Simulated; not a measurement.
The numbers below are computed, except where a source is named.
Lr LVIII, 46 electrons, occupied as [Kr] 4d10.

Level of theory: scalar-relativistic Kohn-Sham, LDA (Slater exchange, VWN5 correlation), spin-polarised, spherical densities, finite nucleus; Fermi nuclear charge, rms radius 5.95 fm (estimated from 0.836 A^(1/3) + 0.57 fm) (a radial shooting solver on a logarithmic mesh with Libxc functionals).

Energy parts (eV):
| part | energy |
|---|---|
| total | -954103.98 |
| kinetic | 1200739.05 |
| electron-nucleus | -2332083.35 |
| Hartree | 189079.77 |
| exchange-correlation | -11839.45 |

Orbitals (lengths in bohr, moments of r in powers of bohr; <r^-3> diverges for s and p1/2; r(max) is where P^2 peaks):
| orbital | occ. | eigenvalue (eV) | <r^-3> | r(max) | <1/r> |
|---|---|---|---|---|---|
| 1s | 2 | -156668.0 | - | 0.006499 | 152.9 |
| 2s | 2 | -33091.77 | - | 0.04018 | 36.12 |
| 2p | 6 | -26853.49 | 78060 | 0.03567 | 27.99 |
| 3s | 2 | -10838.24 | - | 0.1145 | 13.23 |
| 3p | 6 | -9137.687 | 20220 | 0.1201 | 11.00 |
| 3d | 10 | -7934.784 | 1994 | 0.09869 | 10.04 |
| 4s | 2 | -4824.274 | - | 0.2462 | 6.191 |
| 4p | 6 | -4220.396 | 6697 | 0.2650 | 5.355 |
| 4d | 10 | -3746.576 | 651.7 | 0.2620 | 4.925 |

The highest occupied level is 4d at -3746.6 eV. The electron density at the nucleus is 1.771e+07 e/bohr^3 (large components only). Summed over all electrons, <r^2> = 1.812 bohr^2, which gives a Langevin (diamagnetic) susceptibility term of -1.44 x 10^-6 cm^3/mol. The density falls to 0.001 e/bohr^3 at r = 0.78 bohr. For comparison, the ionisation energy in NIST's Atomic Spectra Database is 3741 eV (theoretical). In exact Kohn-Sham theory the highest level is minus the ionisation energy, but local and semilocal functionals leave it too shallow, through self-interaction and a potential that decays too fast; potentials with the right tail come closer.

Beside tabulated values, note that scalar-relativistic runs lack spin-orbit coupling.

Timing: the calculation behind this needed 0.26 s (wall time) on one thread (processor not recorded).
